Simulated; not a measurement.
Reactions of ClFGeH₄Sn (`[F][SnH]([Cl])[GeH3]`).

Computed with an electronic-structure code on PBE0-D4/def2-TZVP structures; ΔE is electronic, products minus reactants. CCSD(T)/CBS is the MP2 limit (def2-TZVPP, def2-QZVPP) plus CCSD(T) − MP2 in def2-TZVPP, frozen cores. This one scheme is used for every species, atoms too. DFT in def2-TZVPP. No spin–orbit coupling; open shells (•) take unrestricted orbitals. Spin–orbit coupling would lower the free atoms: a little for Cl, F. def2 core potentials past Kr. For Br, Ge, Sn outer-core shells are correlated without core-valence functions, so the limit isn't a true one: a few kJ/mol of doubt a bond, and 10 to 20 or more in all where bonds break to atoms. Scalar relativity is left out up to krypton. One conformer a species, not always the lowest.

| reaction | revPBE-D4 (kJ/mol) |
| --- | --- |
| `[F][SnH]([Cl])[GeH3]` → F• + `[Cl][SnH][GeH3]`• | 471 |
| `[F][SnH]([Cl])[GeH3]` + H₂ → `[Cl][SnH2][GeH3]` + H–F | 49 |
| `[F][SnH]([Cl])[GeH3]` + ethylmethylamine → `CC[N](C)[SnH]([F])[Cl]` + GeH₄ | 46 |
| `[F][SnH]([Cl])[GeH3]` + HBr → `[F][SnH]([Cl])[Br]` + GeH₄ | -41 |
| `[F][SnH]([Cl])[GeH3]` + HCl → `[F][SnH]([Cl])[Cl]` + GeH₄ | -28 |
| `[F][SnH]([Cl])[GeH3]` → `[GeH3]`• + `[F][SnH][Cl]`• | 245 |
| `[F][SnH]([Cl])[GeH3]` + NH₃ → `[NH2][SnH]([F])[Cl]` + GeH₄ | 50 |
| `[F][SnH]([Cl])[GeH3]` → Cl• + `[F][SnH][GeH3]`• | 372 |
| `[F][SnH]([Cl])[GeH3]` + H₂S → `[F][SnH]([SH])[Cl]` + GeH₄ | -10 |
| `[F][SnH]([Cl])[GeH3]` → `[F][Sn][Cl]` + GeH₄ | -15 |

(1) Give the CCSD(T)/CBS values in the same order. (Best estimate.)

Largest T1 diagnostic: 0.017, for `[F][SnH][Cl]`•.

## Answers

(1) The calculation gave: 502, 40, 37, -47, -31, 290, 46, 403, -10, 7 kJ/mol.

Wall times of runs on species here (2 to 16 atoms): revPBE-D4/def2-TZVPP single point (20 runs), 0.1 to 18 s each on 2 to 4 threads, plus one NVIDIA H100 GPU for one of the runs; PBE0-D4/def2-TZVP vibrational analysis (20 runs), 0.15 s to 2.6 min each on 2 to 4 threads, plus one NVIDIA H100 GPU for one of the runs. They ran on various AMD EPYC and Arm Neoverse processors (where recorded). Some hosts and some GPUs were shared with other jobs. The program was a development build.
